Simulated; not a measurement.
Isomers of C$_{2}$H$_{8}$SSi$_{2}$, relaxed with PBE0-D4/def2-TZVP; electronic energies, one conformer each and not always the lowest. Functionals use def2-TZVPP; CBS adds triple-zeta CCSD(T) − MP2 to the MP2 limit of def2-TZVPP and def2-QZVPP.

(1) Order them by energy at frozen-core CCSD(T)/CBS, lowest first. (An estimate is asked.)
A. `[SiH3][SiH]1CCS1`
B. `S[SiH]1C[SiH2]C1`
C. `C[SiH]([SiH3])C=S`
D. `SC1[SiH2]C[SiH2]1`
E. `CSC1[SiH2][SiH2]1`

(2) How do ωB97M-V, r2SCAN-D4, MP2/CBS(def2), B3LYP place them (kcal/mol, against `S[SiH]1C[SiH2]C1`)? (Estimate.)

Answers

(1) B (0.0 kcal/mol), A (23.1 kcal/mol), D (29.5 kcal/mol), C (42.4 kcal/mol), E (58.1 kcal/mol).

(2) Computed: 
```tsv
isomer	ωB97M-V	r2SCAN-D4	MP2/CBS(def2)	B3LYP
`CSC1[SiH2][SiH2]1`	59.6	57.6	59.7	56.7
`[SiH3][SiH]1CCS1`	24.8	23.9	25.1	21.6
`C[SiH]([SiH3])C=S`	45.6	43.9	47.0	37.8
`SC1[SiH2]C[SiH2]1`	29.7	31.0	30.2	29.6
```

B3LYP here is the variant with VWN-RPA as its local correlation; programs differ in this.

Wall-clock times of runs on species here (13 atoms): PBE0-D4/def2-TZVPP single point (5 runs), 3.8 to 6 s each; PBE0-D4/def2-TZVP vibrational analysis, 3.8 min. They ran on 4 threads of various AMD EPYC and Arm Neoverse processors. The hosts were shared, and the program was a development build.
